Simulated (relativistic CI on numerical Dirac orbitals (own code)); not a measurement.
## Mt LXXXVIII: q coefficients and field-shift factors

Method of calculation: Dirac-Coulomb-Breit CI, orbitals from a KLI potential per configuration, derivatives by finite differences, unscaled Slater integrals, QED left out (own radial code, finite nucleus).

CI space (outside the closed core [Ne] 3s2): 3p6 3d4, 3p5 3d5, 3p4 3d6, 3p6 3d3 4p, 3p6 3d2 4s2, 3p6 3d2 4s 4p. Levels of other configurations are missing.

With x = (α/α₀)² − 1 an excitation energy changes as ω = ω₀ + qx; K = 2q/ω₀ is the relative enhancement. Terms are leading LS components, so labels can repeat. The field-shift factor is F = δν/δ⟨r²⟩ for the transition from the lowest level.

Lowest level 3p6 3d4 3P_0.

| Level | ω₀ (cm⁻¹) | q (cm⁻¹) | K | F (GHz/fm²) |
| --- | --- | --- | --- | --- |
| 3p6 3d4 5D_1 | 3461839 | 3.742e+06 | 2.16 | 800 |
| 3p6 3d4 1G_4 | 3587973 | 3.688e+06 | 2.06 | 803 |
| 3p6 3d4 1D_2 | 3673672 | 3.73e+06 | 2.03 | 808 |
| 3p6 3d4 3F_3 | 3710676 | 3.726e+06 | 2.01 | 811 |
| 3p6 3d4 5D_2 | 7022727 | 7.482e+06 | 2.13 | 1600 |
| 3p6 3d4 5D_0 | 7043880 | 7.501e+06 | 2.13 | 1610 |
| 3p6 3d4 3H_4 | 7054124 | 7.45e+06 | 2.11 | 1600 |
| 3p6 3d4 5D_3 | 7098416 | 7.474e+06 | 2.11 | 1610 |
| 3p6 3d4 3H_5 | 7105624 | 7.419e+06 | 2.09 | 1600 |
| 3p6 3d4 1I_6 | 7122884 | 7.383e+06 | 2.07 | 1600 |
| 3p6 3d4 3D_1 | 7231689 | 7.489e+06 | 2.07 | 1620 |
| 3p6 3d4 3F_3 | 7231794 | 7.452e+06 | 2.06 | 1610 |
| 3p6 3d4 3G_4 | 7237582 | 7.431e+06 | 2.05 | 1610 |

At this charge energies of transitions that change n are usually good to better than 1 %, and those within a shell (Δn = 0) to a few per cent.
